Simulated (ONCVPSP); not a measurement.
What the settings do to the ONCV potential of Tm (Z = 69)

Base potential:

Tm (Z = 69), optimised norm-conserving Vanderbilt (ONCV), made with ONCVPSP 4.0.1 (revPBE, fully relativistic). Core [Kr] 4d10, reference 4f13 5s2 5p6 6s1 6p1. Waves: 5s+6s: rc 1.80 bohr, ncon 4, nbas 7, qcut 8.1 1/bohr, 2 projectors; 5p+6p: rc 2.65 bohr, ncon 5, nbas 10, qcut 4.2 1/bohr, 2 projectors; d scattering state at 0.02 Ha: rc 2.10 bohr, ncon 3, nbas 6, qcut 4.9 1/bohr, 2 projectors, debl 2.4 Ha; 4f: rc 1.05 bohr, ncon 3, nbas 7, qcut 17.7 1/bohr, 2 projectors, debl 3.4 Ha. Local part: polynomial inside 1.00 bohr (lpopt 5, dvloc0 6 Ha). Core correction: Teter function, fcfact 5, rcfact 1.2.

Open shells are filled in proportion to 2j + 1.

In the d channel the program set the typed energies aside and used 0.050, 2.450 Ha (j = l + 1/2; the other j can differ).

All-electron outer shells of the reference configuration (revPBE, scalar-relativistic, ld1.x):

```json
{"shell": "4d", "level (eV)": "-173.13", "outermost node (bohr)": "0.24", "outermost maximum (bohr)": "0.50"}
{"shell": "5s", "level (eV)": "-54.97", "outermost node (bohr)": "0.59", "outermost maximum (bohr)": "1.10"}
{"shell": "5p", "level (eV)": "-28.48", "outermost node (bohr)": "0.63", "outermost maximum (bohr)": "1.26"}
{"shell": "6s", "level (eV)": "-4.67", "outermost node (bohr)": "1.49", "outermost maximum (bohr)": "3.29"}
{"shell": "4f", "level (eV)": "-4.60", "outermost node (bohr)": "–", "outermost maximum (bohr)": "0.50"}
{"shell": "6p", "level (eV)": "-1.78", "outermost node (bohr)": "1.83", "outermost maximum (bohr)": "4.61"}
```

Cutoffs, loose and tight: the cutoffs (Ha) at which the residual kinetic energy of the hardest occupied pseudo-wave falls to 1 and 0.1 mHa per electron. They do not see the model core or the augmentation charge, which bear on the density cutoff. Test errors are all-electron minus pseudo excitation energies from the reference, over the configurations 4f13 5s2 5p6 6s2 6p0; 4f13 5s2 5p6 6s1 6p0; 4f13 5s2 5p6 6s0 6p0; 4f13 5s2 5p6 5d1 6s1 6p0. A dash means not determined; rows that change the core or the reference have their own tests.

A true bound ghost makes a file unfit for plane-wave use even where its test errors are small: the radial tests pick states by their node count and pass the ghost by.

| change | outcome | cutoff, loose | cutoff, tight | bound ghosts | GHOST(+) flags above zero | largest test error (meV) |
| --- | --- | --- | --- | --- | --- | --- |
| base | generated, projector energies reset by the program | 127 Ha | 142 Ha | p1/2 | s | tests left out (the all-electron energies of this program are off by 10 to 40 meV for near-neutral 4f atoms) |
| d: ncon 4, nbas 7 | generated, projector energies reset by the program | 127 Ha | 142 Ha | p1/2 | s | tests left out (the all-electron energies of this program are off by 10 to 40 meV for near-neutral 4f atoms) |
| core correction Teter function, fcfact 4.5, rcfact 1.35 | generated, projector energies reset by the program | 127 Ha | 142 Ha | p1/2 | s | tests left out (the all-electron energies of this program are off by 10 to 40 meV for near-neutral 4f atoms) |
| p: nproj 4 | generated, projector energies reset by the program | 127 Ha | 142 Ha | none | s, p3/2, p1/2 | tests left out (the all-electron energies of this program are off by 10 to 40 meV for near-neutral 4f atoms) |
| functional PBE | generated, projector energies reset by the program | 127 Ha | 142 Ha | p1/2 | s | tests left out (the all-electron energies of this program are off by 10 to 40 meV for near-neutral 4f atoms) |
| all radii but the core radius scaled by about 0.76 (s 1.36, p 2.00, d 1.58, f 0.80 bohr); local potential polynomial inside 0.76 bohr (lpopt 5, dvloc0 6 Ha) | failed: ERROR pspot: first pseudo wave function has node, program will stop | – | – | – | – | – |
| d: rc 1.9 | generated, projector energies reset by the program | 127 Ha | 142 Ha | p1/2 | s | tests left out (the all-electron energies of this program are off by 10 to 40 meV for near-neutral 4f atoms) |
| reference 4f13 5s2 5p6 5d1 6s1; waves 5p: rc 2.65 bohr, ncon 5, nbas 10, qcut 4.2 1/bohr, 2 projectors, debl 3.4 Ha; 5d: rc 2.10 bohr, ncon 3, nbas 6, qcut 4.9 1/bohr, 2 projectors, debl 2.4 Ha | generated | 129 Ha | 195 Ha | none | s, p1/2 | 4 of 4 tests not solved or not reliable |
| p: qcut 5.9 | generated, projector energies reset by the program | 127 Ha | 142 Ha | none | s | tests left out (the all-electron energies of this program are off by 10 to 40 meV for near-neutral 4f atoms) |
| local potential polynomial inside 0.90 bohr (lpopt 5, dvloc0 0 Ha) | generated, projector energies reset by the program | 127 Ha | 142 Ha | s, p1/2 | p3/2 | tests left out (the all-electron energies of this program are off by 10 to 40 meV for near-neutral 4f atoms) |
| core correction Teter function, fcfact 5, rcfact 1.28 | generated, projector energies reset by the program | 127 Ha | 142 Ha | p1/2 | s | tests left out (the all-electron energies of this program are off by 10 to 40 meV for near-neutral 4f atoms) |
| f: qcut 23.8 | failed: ERROR pspot: first pseudo wave function has node, program will stop | – | – | – | – | – |

Time and hardware: 12 timed runs behind this (2 unconverged or failed) lasted 0.52 to 18 s of wall time each (median 15 s), on one thread (processor not recorded).
